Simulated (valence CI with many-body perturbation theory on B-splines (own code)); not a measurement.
# Rn81+: magnetic and hyperfine properties of the levels

Computed by relativistic CI+MBPT: three valence electrons over a frozen Dirac-Fock core [He], radial functions for each j: 11 s, 11 p, 10 d, 8 f, 5 g, 2 h, with the one-electron correlation potential Σ1, the two-electron term Σ2, the three-electron term Σ3, Breit, model QED; selected CI, second order for the rest, scaled by the run's own slope (own B-spline code, finite nucleus).

The last digits are not significant, and no measured levels were compared; by estimate large intervals hold to a few tenths of a per cent, small ones and those within an open d or f shell to about a per cent.

A/g_I is the dipole constant over the nuclear g factor μ/I (μ in nuclear magnetons, uniformly magnetised nucleus), B/Q the quadrupole constant per barn. Both hold the static response of the core; the bare values leave it out. Large factors of s and p1/2 electrons are usually good to 5 to 10 %; those of open d and f shells near neutrality can be off by tens of per cent, and small factors of p3/2, d and f electrons come from cancelling terms and can be off by a factor of two or in sign, in half-filled shells by more. B is blank for J = 1/2, where it vanishes, and for nearly pure S terms. Energies count from the lowest level.

Levels are named by their leading jj configuration (3d3/2^4 stands for four electrons in 3d with j = 3/2), which in mixed levels can hold well under half, so a name can repeat and another be missing. Letters in brackets count levels of one name in rising energy.

```tsv
Level	E (× 10³ cm⁻¹)	g	A/g_I (MHz)	A/g_I bare	B/Q (MHz/b)	B/Q bare
(2s^2 2p1/2) J=1/2	0.00	0.594	1.65e+07	1.65e+07		
(2s 2p1/2^2) J=1/2	2874.1	1.976	4.85e+07	4.80e+07		
(2s^2 2p3/2) J=3/2	23782	1.283	1400000	1430000	2860000	2860000
(2s 2p1/2 2p3/2) J=3/2 [a]	25824	1.598	1.11e+07	1.10e+07	2240000	2240000
(2s 2p1/2 2p3/2) J=5/2	26171	1.283	1.39e+07	1.38e+07	2610000	2610000
(2s 2p1/2 2p3/2) J=1/2	26921	1.275	-1.94e+07	-1.91e+07		
(2s 2p1/2 2p3/2) J=3/2 [b]	26928	0.963	-33000	42800	1360000	1360000
(2p1/2^2 2p3/2) J=3/2	29877	1.292	1320000	1380000	2790000	2790000
(2s 2p3/2^2) J=5/2	49750	1.406	1.09e+07	1.08e+07	240000	240000
(2s 2p3/2^2) J=1/2	50841	1.911	4.89e+07	4.84e+07		
(2s 2p3/2^2) J=3/2	50845	1.154	-8120000	-7970000	-193000	-193000
(2p1/2 2p3/2^2) J=3/2	53154	1.421	-1710000	-1630000	95800	95900
(2p1/2 2p3/2^2) J=5/2	53329	1.146	4390000	4420000	-7220	-7230
(2p1/2 2p3/2^2) J=1/2	53921	0.594	1.66e+07	1.65e+07		
(2p3/2^3) J=3/2	77363	1.276	1350000	1410000	-2890000	-2900000
(2s^2 3s) J=1/2	122930	1.972	1.44e+07	1.43e+07		
(2s^2 3p1/2) J=1/2	123860	0.646	5050000	5030000		
(2s 2p1/2 3s) J=1/2 [a]	124860	2.343	2.82e+07	2.79e+07		
(2s 2p1/2 3s) J=3/2	125120	1.507	2.66e+07	2.64e+07	-147000	-147000
(2s 2p1/2 3s) J=1/2 [b]	125450	0.659	2.50e+07	2.48e+07		
(2s 2p1/2 3p1/2) J=1/2 [a]	125640	0.246	-2490000	-2400000		
(2s 2p1/2 3p1/2) J=3/2	125900	1.062	2.36e+07	2.34e+07	-143000	-143000
(2s 2p1/2 3p1/2) J=1/2 [b]	126390	1.878	4.95e+07	4.90e+07		
(2p1/2^2 3s) J=1/2	128250	1.974	1.40e+07	1.39e+07		
(2p1/2^2 3p1/2) J=1/2	128970	0.635	5090000	5070000		
(2s^2 3p3/2) J=3/2	130880	1.312	436000	447000	903000	904000
(2s^2 3d3/2) J=3/2	131430	0.778	272000	272000	174000	175000
(2s 2p1/2 3p3/2) J=3/2 [a]	132800	1.378	2070000	2070000	890000	891000
(2s 2p1/2 3p3/2) J=5/2	133040	1.274	1.08e+07	1.07e+07	661000	662000
(2s 2p1/2 3p3/2) J=3/2 [b]	133130	1.233	7400000	7360000	298000	298000
(2s 2p1/2 3p3/2) J=1/2	133160	1.336	-2.11e+07	-2.09e+07		
(2s 2p1/2 3d3/2) J=3/2 [a]	133240	0.575	-3940000	-3890000	171000	172000
(2s^2 3d5/2) J=5/2	133270	1.203	2640000	2620000	290000	291000
(2s 2p1/2 3d3/2) J=5/2	133530	0.982	1.32e+07	1.31e+07	36400	37200
(2s 2p1/2 3d3/2) J=3/2 [b]	133690	1.123	1.30e+07	1.29e+07	143000	143000
(2s 2p1/2 3d3/2) J=1/2	133720	0.445	-2.14e+07	-2.12e+07		
(2s 2p1/2 3d5/2) J=5/2 [a]	135110	1.289	2890000	2860000	189000	191000
(2s 2p1/2 3d5/2) J=7/2	135380	1.207	9460000	9380000	35500	36500
(2s 2p1/2 3d5/2) J=3/2	135490	1.136	-1.22e+07	-1.21e+07	127000	128000
(2s 2p1/2 3d5/2) J=5/2 [b]	135490	1.075	1100000	1100000	269000	270000
```

Cost: the calculation behind this needed 95 s on one thread of Arm Neoverse V1. The host was shared with other jobs, which can slow a run.
